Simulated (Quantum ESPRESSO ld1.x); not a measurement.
ld1.x (Quantum ESPRESSO 7.5) input

```
 &input
    zed=45.0,
    iswitch=1,
    rel=2,
    dft='SLA-VWN',
    config='[Ne] 3s2 3p0 4s0',
    rel_dist='energy',
    verbosity='high',
    lsmall=.true.,
    prefix='ld1',
    max_out_wfc=37,
    file_charge='ld1.rho',
 /
```

Command: `OMP_NUM_THREADS=1 ld1.x < ld1.in > ld1.out`

Output (excerpt):

```
     Program LD1 v.7.5 starts

     --------------------------- All-electron run ----------------------------

     dirac relativistic calculation

     atomic number is 45.00
     dft =SLA-VWN   lsd =0 sic =0 latt =0  beta=0.20 tr2=1.0E-14
     Exchange-correlation= SLA-VWN
                           (   1   2   0   0   0   0   0)
     mesh =2053 r(mesh) = 100.41760 a.u. xmin = -8.00 dx = 0.00800
     1 Ry =  13.60569312 eV, c = 137.03599908

     n l j   nl                  e(Ry)          e(Ha)          e(eV)
     Spin orbit split results
     1 0 0.5 1S 1( 2.00)   -1828.325806320    -914.162903160 -24875.6398496
     2 0 0.5 2S 1( 2.00)    -375.481009530    -187.740504765  -5108.6793892
     2 1 0.5 2P 1( 2.00)    -359.295954884    -179.647977442  -4888.4705025
     2 1 1.5 2P 1( 4.00)    -348.284792883    -174.142396442  -4738.6560114
     3 0 0.5 3S 1( 2.00)    -149.430399445     -74.715199723  -2033.1041581
     3 1 0.5 3P 1( 0.00)    -143.877855676     -71.938927838  -1957.5579515
     3 1 1.5 3P 1( 0.00)    -141.118179864     -70.559089932  -1920.0106493
     4 0 0.5 4S 1( 0.00)     -79.367807638     -39.683903819  -1079.8540346
     Averaged results
     1 0     1S 1( 2.00)   -1828.325806320    -914.162903160 -24875.6398496
     2 0     2S 1( 2.00)    -375.481009530    -187.740504765  -5108.6793892
     2 1     2P 1( 6.00)    -351.955180217    -175.977590108  -4788.5941751
     3 0     3S 1( 2.00)    -149.430399445     -74.715199723  -2033.1041581
     3 1     3P 1( 0.00)    -142.038071801     -71.019035901  -1932.5264167
     4 0     4S 1( 0.00)     -79.367807638     -39.683903819  -1079.8540346

     final scf error:  2.8E-15 reached in  12 iterations

     Etot =   -7818.697529 Ry,   -3909.348765 Ha, -106378.799203 eV

     Ekin =    8209.010516 Ry,    4104.505258 Ha,  111689.277918 eV
     Encl =  -16926.713586 Ry,   -8463.356793 Ha, -230299.670636 eV
     Eh   =    1050.115779 Ry,     525.057889 Ha,   14287.553031 eV
     Exc  =    -151.110237 Ry,     -75.555119 Ha,   -2055.959516 eV

     normalization and overlap integrals

     s(1S/1S) =  1.000000  <r> =   0.0326  <r2> =    0.0014  r(max) =   0.0212
     LC norm =  0.97295319 + SC norm =  0.02704681 =  1.00000000
     s(2S/2S) =  1.000000  <r> =   0.1393  <r2> =    0.0228  r(max) =   0.1192
     LC norm =  0.99419037 + SC norm =  0.00580963 =  1.00000000
     s(2P/2P) =  1.000000  <r> =   0.1180  <r2> =    0.0170  r(max) =   0.0923
     LC norm =  0.99420804 + SC norm =  0.00579196 =  1.00000000
     s(2P/2P) =  1.000000  <r> =   0.1226  <r2> =    0.0183  r(max) =   0.0961
     LC norm =  0.99440834 + SC norm =  0.00559166 =  1.00000000
     s(3S/3S) =  1.000000  <r> =   0.3381  <r2> =    0.1301  r(max) =   0.3215
     LC norm =  0.99780210 + SC norm =  0.00219790 =  1.00000000
     s(3P/3P) =  1.000000  <r> =   0.3222  <r2> =    0.1199  r(max) =   0.3040
     LC norm =  0.99784375 + SC norm =  0.00215625 =  1.00000000
     s(3P/3P) =  1.000000  <r> =   0.3291  <r2> =    0.1248  r(max) =   0.3114
     LC norm =  0.99789058 + SC norm =  0.00210942 =  1.00000000
     s(4S/4S) =  1.000000  <r> =   0.6274  <r2> =    0.4431  r(max) =   0.6347
     LC norm =  0.99885338 + SC norm =  0.00114662 =  1.00000000

     LC charge = 11.89594075 + SC charge =  0.10405925 = 12.00000000

     ------------------------ End of All-electron run ------------------------
```

Run on one thread of a shared host, so times are rough (Intel(R) Xeon(R) Processor @ 2.60GHz): 0.54 s of CPU time, 0.56 s wall, 12 iterations on 2053 mesh points.
